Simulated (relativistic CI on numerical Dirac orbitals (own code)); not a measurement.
**What each ingredient does to the levels of Mc+**

Base calculation: Dirac-Coulomb-Breit CI, orbitals from a KLI potential per configuration, model QED (radiative potential, 1s self-energy scaled to tabulated hydrogen-like ionisation energies up to Z = 110 and extrapolated), valence Slater integrals scaled by 0.85, P86 correlation energy added to each configuration.

Configuration list (outside the closed core [Rn] 5f14 6d10): 7s²7p², 7s²7p7d, 7s²7p8s, 7s7p³, 7s²7d², 7s²7p8p, 7s²7p9s, 7s²7p8d, 7s²7p9p, 7s²6f², 7s²7p6f, 7s²7p7f, 7s²7p5g, 7s²7p9d, 7s²7p8f, 7s²7p9f. Levels of other configurations are missing.

Variants: (1) Slater integrals left unscaled; (2) no correlation estimate; (3) Breit term removed; (4) only the first 3 configurations. Shifts of the energy above 7s²7p² ³P0, in cm⁻¹, for the lowest level and the first level of each name with at least 55 % of one term (blank where a level changes its place among those of its configuration and J or its character, or is not in the variant):

```csv
Level,Base,Δ(1),Δ(2),Δ(3),Δ(4)
7s²7p² ³P0,0.0,0.0,0.0,0.0,0.0
7s²7p² ³P1,44868.0,-734.8,+8.1,+836.2,-229.6
7s²7p² ¹D2,48554.9,-138.7,-7.2,+848.0,+43.0
7s²7p8s ³P°0,83372.4,-209.1,-3277.4,+703.4,-93.9
7s²7p8s ³P°1,83771.7,-177.5,-3278.9,+706.5,+56.1
7s²7p8p ³D1,98523.5,-338.5,-4296.0,+672.6,
7s²7p7d ³F°2,100267.7,-466.8,-3715.0,+744.9,-123.4
7s²7p8p ³P0,100968.0,+73.5,-4293.5,+651.1,
7s²7p² ³P2,101150.2,-509.1,-251.7,+1702.2,+362.3
7s²7p² ¹S0,110239.9,+1007.1,-58.1,+1751.5,+668.4
7s²7p9s ³P°0,116572.2,-208.2,-5252.7,+733.7,
7s²7p9s ³P°1,116699.0,-199.5,-5243.8,,
```

For a near-neutral ion this model can misplace configurations by up to about 10,000 cm⁻¹ (more where the count of f electrons changes) and terms by 10 to 25 % of their spread. Rates follow the energies as ν³ (E1, M1) or ν⁵ (E2), so they and the lifetimes can be off by large factors. The fine structure of a lone outer electron comes out too small, for d and f at times inverted, and misplaced configurations move strength between like terms.

Ionisation energy from the two ground configurations alone: base 18.77 eV; Slater integrals left unscaled 18.75 eV; no correlation estimate 17.8 eV; Breit term removed 18.87 eV.

LS names give the leading component of a level, which can be under half, so a name can repeat, a term be missing and a line seem to break the LS rules.

Run times: 5 timed runs behind this took 0.87 to 5.6 s of wall time each (median 5.6 s), on one thread (processor not recorded).
